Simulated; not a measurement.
Born–Oppenheimer molecular dynamics of CH3BF2OSi (9 atoms, charge 0, multiplicity 1). It starts from a relaxed structure.

The calculation used an electronic-structure code, UKS BHLYP/STO-3G.

```
ensemble             : NVT, Nosé–Hoover chain
time step            : 1 fs
steps asked          : 96
set temperature      : 2000 K
thermostat           : time constant 100 fs, chain length 3 (defaults)
temperature schedule : 23 steps to 2000 K, then 72 steps to 500 K
seed                 : 381674
```

Frames 1 fs apart, positions in Å, forces in eV/Å.

Velocities at 80 fs (Å/ps):

```
F 2.21 4.64 1.49
C -13.47 11.80 -13.68
B 6.87 1.95 10.71
O 6.04 -8.62 -1.85
Si -8.95 -11.64 1.94
F 14.86 3.13 0.91
H -11.96 38.53 -1.51
H -43.30 53.31 -10.45
H -26.27 61.31 -9.60
```

```xyz
9
Properties=species:S:1:pos:R:3:forces:R:3 time_fs=80 energy_less_start_eV=0.419 T=1827
F 0.968 -1.494 1.121 0.44 0.86 -1.30
C 0.923 -0.426 0.149 -1.32 -0.91 2.66
B -0.070 -0.665 -1.142 1.74 0.39 -0.07
O -1.032 0.228 -0.909 -0.96 -0.40 -0.69
Si -0.487 0.812 0.632 -0.45 -2.50 -0.13
F -0.393 2.361 0.486 0.50 2.51 -0.19
H 1.911 0.043 0.079 0.31 -0.16 -0.53
H 0.172 -1.347 -2.089 -0.79 0.44 0.62
H -1.489 0.577 1.673 0.53 -0.23 -0.37
9
Properties=species:S:1:pos:R:3:forces:R:3 time_fs=81 energy_less_start_eV=0.416 T=1840
F 0.970 -1.490 1.122 0.45 1.16 -1.64
C 0.909 -0.415 0.136 -0.15 -1.21 3.54
B -0.063 -0.663 -1.132 1.32 0.62 -0.37
O -1.026 0.219 -0.911 -1.48 -0.01 -0.48
Si -0.496 0.800 0.634 -0.53 -1.16 -0.35
F -0.378 2.364 0.486 0.54 1.71 -0.18
H 1.901 0.081 0.075 -0.19 -0.47 -0.51
H 0.125 -1.291 -2.096 -0.37 -0.15 0.17
H -1.513 0.637 1.662 0.41 -0.50 -0.18
9
Properties=species:S:1:pos:R:3:forces:R:3 time_fs=82 energy_less_start_eV=0.511 T=1747
F 0.972 -1.484 1.123 0.46 1.37 -1.87
C 0.895 -0.405 0.126 0.96 -1.44 4.30
B -0.054 -0.660 -1.121 0.83 0.78 -0.67
O -1.021 0.210 -0.914 -1.95 0.39 -0.24
Si -0.505 0.787 0.636 -0.58 0.16 -0.58
F -0.363 2.369 0.487 0.55 0.92 -0.17
H 1.889 0.114 0.066 -0.57 -0.72 -0.48
H 0.074 -1.237 -2.102 0.04 -0.72 -0.32
H -1.532 0.693 1.649 0.26 -0.73 0.03
9
Properties=species:S:1:pos:R:3:forces:R:3 time_fs=83 energy_less_start_eV=0.669 T=1584
F 0.975 -1.478 1.122 0.47 1.48 -2.01
C 0.882 -0.395 0.120 1.82 -1.69 4.89
B -0.044 -0.657 -1.111 0.34 0.73 -1.20
O -1.018 0.202 -0.916 -2.38 0.78 0.02
Si -0.514 0.775 0.638 -0.61 1.40 -0.77
F -0.347 2.374 0.488 0.53 0.16 -0.15
H 1.871 0.141 0.052 -0.70 -0.85 -0.41
H 0.023 -1.189 -2.111 0.41 -1.09 -0.59
H -1.550 0.742 1.636 0.12 -0.92 0.21
9
Properties=species:S:1:pos:R:3:forces:R:3 time_fs=84 energy_less_start_eV=0.841 T=1402
F 0.978 -1.471 1.120 0.50 1.50 -2.03
C 0.870 -0.387 0.117 2.32 -1.97 5.28
B -0.034 -0.653 -1.103 -0.16 0.44 -2.06
O -1.015 0.193 -0.919 -2.71 1.12 0.27
Si -0.524 0.763 0.639 -0.65 2.50 -0.89
F -0.331 2.379 0.489 0.47 -0.53 -0.12
H 1.846 0.159 0.035 -0.52 -0.79 -0.32
H -0.024 -1.152 -2.126 0.72 -1.21 -0.46
H -1.566 0.782 1.625 0.02 -1.06 0.33
9
Properties=species:S:1:pos:R:3:forces:R:3 time_fs=85 energy_less_start_eV=0.998 T=1235
F 0.982 -1.463 1.117 0.56 1.42 -1.95
C 0.860 -0.381 0.119 2.42 -2.28 5.42
B -0.025 -0.648 -1.096 -0.66 0.02 -3.09
O -1.015 0.186 -0.921 -2.93 1.38 0.48
Si -0.534 0.752 0.640 -0.71 3.45 -0.93
F -0.315 2.384 0.489 0.39 -1.14 -0.09
H 1.816 0.170 0.014 -0.08 -0.57 -0.21
H -0.064 -1.127 -2.145 1.01 -1.13 -0.01
H -1.583 0.812 1.617 0.00 -1.14 0.37
9
Properties=species:S:1:pos:R:3:forces:R:3 time_fs=86 energy_less_start_eV=1.124 T=1103
F 0.985 -1.455 1.114 0.64 1.23 -1.75
C 0.851 -0.376 0.125 2.20 -2.54 5.28
B -0.015 -0.644 -1.091 -1.15 -0.36 -3.95
O -1.016 0.179 -0.923 -3.00 1.53 0.61
Si -0.544 0.742 0.641 -0.76 4.23 -0.91
F -0.298 2.389 0.490 0.27 -1.67 -0.04
H 1.786 0.176 -0.009 0.50 -0.25 -0.10
H -0.094 -1.112 -2.164 1.27 -0.98 0.51
H -1.599 0.831 1.613 0.03 -1.19 0.35
9
Properties=species:S:1:pos:R:3:forces:R:3 time_fs=87 energy_less_start_eV=1.193 T=1034
F 0.989 -1.446 1.109 0.75 0.92 -1.43
C 0.845 -0.373 0.136 1.85 -2.62 4.80
B -0.007 -0.640 -1.091 -1.57 -0.58 -4.36
O -1.019 0.173 -0.925 -2.91 1.56 0.65
Si -0.555 0.733 0.641 -0.78 4.83 -0.85
F -0.282 2.392 0.490 0.12 -2.11 0.00
H 1.760 0.179 -0.033 0.97 0.03 0.03
H -0.112 -1.107 -2.178 1.46 -0.84 0.88
H -1.615 0.839 1.612 0.11 -1.19 0.27
9
Properties=species:S:1:pos:R:3:forces:R:3 time_fs=88 energy_less_start_eV=1.178 T=1054
F 0.993 -1.436 1.104 0.88 0.49 -0.99
C 0.840 -0.373 0.150 1.60 -2.37 3.92
B 0.000 -0.636 -1.094 -1.85 -0.61 -4.20
O -1.024 0.169 -0.926 -2.69 1.48 0.60
Si -0.566 0.726 0.641 -0.74 5.24 -0.78
F -0.265 2.395 0.491 -0.04 -2.47 0.05
H 1.744 0.182 -0.056 1.10 0.13 0.22
H -0.117 -1.109 -2.184 1.55 -0.73 1.00
H -1.630 0.836 1.613 0.19 -1.16 0.18
9
Properties=species:S:1:pos:R:3:forces:R:3 time_fs=89 energy_less_start_eV=1.086 T=1157
F 0.998 -1.426 1.098 1.04 -0.09 -0.42
C 0.836 -0.374 0.167 1.52 -1.72 2.64
B 0.005 -0.633 -1.101 -1.99 -0.47 -3.48
O -1.030 0.165 -0.927 -2.36 1.32 0.47
Si -0.577 0.721 0.641 -0.62 5.47 -0.73
F -0.248 2.396 0.491 -0.22 -2.74 0.10
H 1.738 0.187 -0.077 0.84 0.00 0.48
H -0.106 -1.119 -2.180 1.53 -0.69 0.85
H -1.643 0.821 1.617 0.26 -1.08 0.08
9
Properties=species:S:1:pos:R:3:forces:R:3 time_fs=90 energy_less_start_eV=0.961 T=1295
F 1.004 -1.416 1.092 1.22 -0.82 0.27
C 0.834 -0.377 0.187 1.48 -0.76 1.07
B 0.009 -0.630 -1.111 -1.98 -0.18 -2.33
O -1.038 0.162 -0.928 -1.97 1.09 0.27
Si -0.588 0.718 0.641 -0.40 5.51 -0.69
F -0.232 2.396 0.492 -0.42 -2.94 0.15
H 1.740 0.191 -0.094 0.37 -0.24 0.80
H -0.081 -1.135 -2.168 1.40 -0.70 0.47
H -1.653 0.796 1.621 0.29 -0.96 0.01
9
Properties=species:S:1:pos:R:3:forces:R:3 time_fs=91 energy_less_start_eV=0.854 T=1418
F 1.009 -1.407 1.086 1.41 -1.69 1.05
C 0.832 -0.381 0.207 1.30 0.35 -0.62
B 0.010 -0.628 -1.123 -1.87 0.17 -0.97
O -1.046 0.159 -0.928 -1.54 0.83 0.00
Si -0.599 0.716 0.640 -0.09 5.38 -0.68
F -0.215 2.394 0.492 -0.61 -3.05 0.19
H 1.745 0.193 -0.103 -0.07 -0.45 1.08
H -0.042 -1.158 -2.151 1.19 -0.73 0.00
H -1.661 0.762 1.625 0.28 -0.81 -0.04
```

Of the whole run (96 fs, mean temperature of the second half 1188 K): The conserved energy stayed within 1.8 meV per atom of its start (net change 1.1 meV per atom), so the integration is sound. The schedule's set-point averaged 980 K over the second half and the system 1188 K, so it lags behind the ramp. A run of 0.096 ps of so small a system gives no equilibrium averages. Limits of this set-up: minimal basis.

The run took 8.8 min on 1 thread of Intel(R) Xeon(R) Platinum 8259CL CPU @ 2.50GHz (Skylake/Cascade Lake), on a shared host, peak memory 0.15 GiB.
